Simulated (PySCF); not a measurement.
Someone meant to run CCSD/3-21G run with PySCF on C₂H₇N₂ (SMILES N[CH]CN), doublet, geometry from GFN2-xTB.

PySCF was given this input:
```python
from pyscf import gto, scf, cc

mol = gto.M(
    atom='''
N     1.63046348   -0.22431248    0.11439364
C     0.61929762    0.66088393   -0.24329691
C    -0.71097345    0.12750695   -0.60373663
N    -1.35785510   -0.49111007    0.57458186
H     1.27832165   -1.14852527    0.32697143
H     2.27941290    0.11582166    0.81118175
H     0.79304946    1.71005148   -0.09875929
H    -1.31965871    0.92999604   -1.04701701
H    -0.61581641   -0.67933913   -1.34207072
H    -1.50666301    0.21378404    1.29084288
H    -2.26684945   -0.86417632    0.31822384
''',
    basis='3-21g',
    spin=1,
    verbose=3,
)

mf = scf.UHF(mol)
mf.kernel()

mycc = cc.CCSD(mf)
mycc.max_cycle = 3
mycc.kernel()
print('E(CCSD) = %.10f' % mycc.e_tot)
mf.analyze()
```

The log (banner, timings and long lists left out):

```
MO #11  energy= -0.609488320814202 | -0.597421906765758 occ= 1 | 1
MO #12  energy= -0.577331368107449 | -0.561215967888769 occ= 1 | 1
MO #13  energy= -0.543897225820373 | -0.534227227133412 occ= 1 | 1
MO #14  energy= -0.504123360991688 | -0.490944139910704 occ= 1 | 1
MO #15  energy= -0.479379255812054 | -0.396000927008902 occ= 1 | 1
MO #16  energy= -0.3779142308961   | -0.373734624664832 occ= 1 | 1
MO #17  energy= -0.264842566406978 | 0.192183373182087  occ= 1 | 0
MO #18  energy= 0.264829048605558  | 0.272462597435716  occ= 0 | 0
MO #19  energy= 0.298115014464335  | 0.314665020585397  occ= 0 | 0
MO #20  energy= 0.314339091896848  | 0.320773758820167  occ= 0 | 0
MO #21  energy= 0.330746903923584  | 0.334543223412301  occ= 0 | 0
MO #22  energy= 0.36222013304799   | 0.366298486286615  occ= 0 | 0
MO #23  energy= 0.369500117548524  | 0.374656945279138  occ= 0 | 0
MO #24  energy= 0.380490543614296  | 0.398053623412457  occ= 0 | 0
MO #25  energy= 0.466767312207683  | 0.481930345415121  occ= 0 | 0

To work with the spin densities directly, `use mulliken_meta_spin()` only printing them here.

 ** Mulliken spin pop alpha/beta on meta-lowdin orthogonal AOs **
 ** Mulliken Spin Density (per atom)  **
spin density of  0 N =      0.12339
spin density of  1 C =      0.93424
spin density of  2 C =     -0.09644
spin density of  3 N =      0.05246
spin density of  4 H =     -0.00125
spin density of  5 H =      0.00197
spin density of  6 H =     -0.05581
spin density of  7 H =      0.00555
spin density of  8 H =      0.03253
spin density of  9 H =     -0.00167
spin density of  10 H =      0.00504
 ** Mulliken pop alpha/beta on meta-lowdin orthogonal AOs **
 ** Mulliken atomic charges   ( Nelec_alpha | Nelec_beta ) **
charge of  0N =     -0.41284  (     3.76811      3.64473 )
charge of  1C =     -0.06836  (     3.50130      2.56706 )
charge of  2C =     -0.05105  (     2.97731      3.07375 )
charge of  3N =     -0.47655  (     3.76451      3.71205 )
charge of  4H =      0.20947  (     0.39464      0.39589 )
charge of  5H =      0.20056  (     0.40070      0.39874 )
charge of  6H =      0.08666  (     0.42877      0.48458 )
charge of  7H =      0.06667  (     0.46944      0.46389 )
charge of  8H =      0.08978  (     0.47138      0.43884 )
charge of  9H =      0.17776  (     0.41029      0.41196 )
charge of  10H =      0.17792  (     0.41356      0.40852 )
Dipole moment(X, Y, Z, Debye): -1.28041,  0.94478,  0.96025
```

Task: What went wrong, and how is it mended?

Result: mycc.max_cycle is too small. The run doesn't converge: `UCCSD not converged`. Mend: leave the default.
```diff
 mycc = cc.CCSD(mf)
-mycc.max_cycle = 3
 mycc.kernel()
```
The mended run converges to -188.01561 Eh.
